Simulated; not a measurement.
PBE against PBE0 for [W(O)2(OH)]+, multiplicity 1. Each level is taken at its own relaxed geometries (where no basis is named, def2-TZVP with def2 ECPs; DFT functionals carry a dispersion term only where D3 is named).

The structure compared is the lowest at PBE0 among those that both levels reach and that pass the checks made (modes over 15 cm⁻¹, clear bonding, no singlet with degenerate open orbitals and, where defined, T1 under 0.022 for singlets or 0.03 for open shells and <S²> within 0.1 of the pure value). Its geometry at PBE0:

```xyz
5

W      0.5495     0.0659     0.6256
O      1.5962    -0.7915    -0.3609
O     -0.3453    -1.1289     1.3845
O     -0.5840     0.9658    -0.4607
H     -1.2164     0.8888    -1.1885
```
Charge +1, spin multiplicity 1.

```tsv
quantity	PBE	PBE0	PBE − PBE0
mean O–H bond (Å)	0.979	0.967	+0.011
shortest O–W bond (Å)	1.698	1.674	+0.023
longest O–W bond (Å)	1.828	1.810	+0.018
highest mode (cm⁻¹)	3654	3804	-150
harmonic zero-point energy (kcal/mol)	11.48	11.98	-0.50
```

From some starts the two end differently, for example:
- positions of W1 and O3 exchanged: PBE gives same bonds (Cs minimum); PBE0 gives formed O–O (bonds: 1 H–O, 1 O–O, 3 O–W) (Cs minimum, +115.7 kcal/mol above the structure compared). PBE0 reaches the first structure from another start.

The ab initio and DFT runs are restricted. Only some starts were tried; other isomers or loose complexes may lie lower. Modes are matched by rank, not by symmetry. 

PBE0 is itself an approximate functional, so these are differences between two approximations. Differences are taken before rounding.
Like structures have the same bonds, angles within 12° and torsions within 30°; open shells and d-metal species must also agree within 0.045 Å and 12 % in the top mode, and such a diatomic may not be both longer by over 0.015 Å and stiffer by over 3 % at one level, to screen out the grossest mismatches of electronic state.
Spin–orbit coupling is left out, which matters for heavy atoms.
Bonds are judged by distance (1.2 times the sum of covalent radii, 1.32 for bridging hydrogen, 1.5 where pieces are held stiffly; atoms across a flat four-ring of two O, N, S or halogen bridges, and doubly bridged s-block atoms, are not joined).
